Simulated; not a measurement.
Reactions of CH$_{7}$BSSi (`CBS[SiH3]`).

Calculated with an electronic-structure code (gas phase, PBE0-D4/def2-TZVP geometries, no zero-point term in ΔE). CCSD(T)/CBS is the MP2 limit (def2-TZVPP, def2-QZVPP) plus CCSD(T) − MP2 in def2-TZVPP, frozen cores. This one scheme is used for every species. Functionals use def2-TZVPP. B3LYP here is the variant with VWN-RPA as its local correlation; programs differ in this. Elements past krypton have def2 core potentials. For Ga, Te outer-core shells are correlated without core-valence functions, which leaves a few kJ/mol of doubt a bond. Scalar relativity is left out up to krypton. One conformer a species, not always the lowest. Close contacts that the SMILES don't draw, and that count in the energies: H···Al 1.95 Å in `CB[NH][AlH2]`.

| reaction | ωB97M-V (kJ/mol) | B3LYP-D4 (kJ/mol) | CCSD/CBS(def2) (kJ/mol) | MP2/CBS(def2) (kJ/mol) |
| --- | --- | --- | --- | --- |
| `CBS[SiH3]` + `CC[Si]S` → `CC[Si]SC` + `BS[SiH3]` | 66 | 61 | 66 | 62 |
| `CBS[SiH3]` + H₂O → `CBO` + `[SiH3]S` | -58 | -57 | -52 | -43 |
| `CBS[SiH3]` + `C=CS` → `C=CS[SiH3]` + `CBS` | -4 | -5 | -4 | -4 |
| `CBS[SiH3]` + `O[Si](F)(Cl)O[SiH3]` → `F[Si](Cl)(O[SiH3])O[SiH3]` + `CBS` | -56 | -62 | -60 | -53 |
| `CBS[SiH3]` + `[NH2][AlH2]` → `CB[NH][AlH2]` + `[SiH3]S` | -27 | -22 | -24 | -20 |
| `CBS[SiH3]` + `[SiH3]C#CS` → `[SiH3]C#CS[SiH3]` + `CBS` | -10 | -12 | -10 | -12 |
| `CBS[SiH3]` + `C[O][Al]([OH])[OH]` → `C[O][Al]([OH])[O][SiH3]` + `CBS` | -58 | -61 | -61 | -53 |
| `CBS[SiH3]` + `OB(O)[TeH]` → `OB(O)[Te][SiH3]` + `CBS` | -15 | -17 | -16 | -19 |
| `CBS[SiH3]` + HCl → `CBCl` + `[SiH3]S` | -12 | -10 | -10 | -6 |
| `CBS[SiH3]` + `[OH][Ga]([OH])[Cl]` → `[OH][Ga]([Cl])[O][SiH3]` + `CBS` | -48 | -51 | -51 | -44 |

Task: Give the CCSD(T)/CBS values in the same order. (Best estimate.)

Result: Computed: 63, -49, -4, -56, -24, -10, -57, -17, -8, -47 kJ/mol.

Largest T1 diagnostic: 0.014, for `BS[SiH3]`.

Wall-clock times of runs on species here (2 to 13 atoms): PBE0-D4/def2-TZVPP single point (24 runs), 0.2 to 11 s each on 2 to 4 threads, plus one NVIDIA H100 GPU for 3 of the runs; PBE0-D4/def2-TZVP vibrational analysis (20 runs), 0.8 s to 6.8 min each on 2 to 4 threads, plus one NVIDIA H100 GPU for one of the runs. They ran on various AMD EPYC, Arm Neoverse and Intel Xeon processors (where recorded). Some hosts and some GPUs were shared, so the times are rough. The program was a development build.
